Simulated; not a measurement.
Ligand exchange: GeH2(CH3)F + CuI → GeH2(CH3)I + CuF

Gas-phase species: GeH2(CH3)F, singlet; CuI, singlet; GeH2(CH3)I, singlet; CuF (fluorocopper), singlet. The partners trade F for I: Ge–F and Cu–I bonds give way to Ge–I and Cu–F.

Shapes, held fixed at every level: PBE0-D4/def2-TZVP. Programs: an electronic-structure code. The zero-point and thermal change to 298 K, harmonic and unscaled (PBE0-D4/def2-TZVP), is -1.2 kJ/mol.

Estimate ΔH(298 K) of this reaction.

wB97M-V/def2-TZVPP gives ΔH(298 K) = +118.3 kJ/mol; the levels span +115.4 to +160.2. The median of the levels is +121.7. No measured value is set beside it here. For atoms past krypton def2 sets carry core potentials with scalar relativity. Relativity is left out for Cu, Ge. Core time is wall time times threads, on shared x86 and Arm servers, and rough.

```json
{"level": "HF/def2-SVP", "kind": "Hartree–Fock", "ΔH(298 K) (kJ/mol)": "+160.2", "core time (sum over the molecules)": "–"}
{"level": "HF/def2-TZVPP", "kind": "Hartree–Fock", "ΔH(298 K) (kJ/mol)": "+146.6", "core time (sum over the molecules)": "–"}
{"level": "r2SCAN-D4/def2-TZVPP", "kind": "meta-GGA", "ΔH(298 K) (kJ/mol)": "+115.4", "core time (sum over the molecules)": "25 s"}
{"level": "BHLYP-D4/def2-TZVPP", "kind": "global hybrid", "ΔH(298 K) (kJ/mol)": "+127.8", "core time (sum over the molecules)": "16 s"}
{"level": "PBE0-D4/def2-TZVPP", "kind": "global hybrid", "ΔH(298 K) (kJ/mol)": "+118.2", "core time (sum over the molecules)": "16 s"}
{"level": "r2SCAN0-D4/def2-TZVPP", "kind": "global hybrid", "ΔH(298 K) (kJ/mol)": "+125.1", "core time (sum over the molecules)": "26 s"}
{"level": "wB97X-V/def2-TZVPP", "kind": "range-separated hybrid", "ΔH(298 K) (kJ/mol)": "+116.0", "core time (sum over the molecules)": "40 s"}
{"level": "wB97M-V/def2-TZVPP", "kind": "range-separated hybrid", "ΔH(298 K) (kJ/mol)": "+118.3", "core time (sum over the molecules)": "58 s"}
```

Timing: 36 timed runs behind this (inputs of 2 to 8 atoms) needed 0.4 to 66 s of wall time each (median 2 s), on 2 to 4 threads of various AMD EPYC and Intel Xeon processors (where recorded). Among them: BHLYP-D4/def2-TZVPP single point (4 runs), 0.5 to 2 s each; r2SCAN-D4/def2-TZVPP single point (4 runs), 0.85 to 3.8 s each; wB97X-V/def2-TZVPP single point (4 runs), 1.2 to 6.5 s each; PBE0-D4/def2-TZVP vibrational analysis (4 runs), 5.5 to 66 s each. The times give a sense of scale, and aren't a controlled comparison. Some hosts were shared with other jobs. The program was a development build.
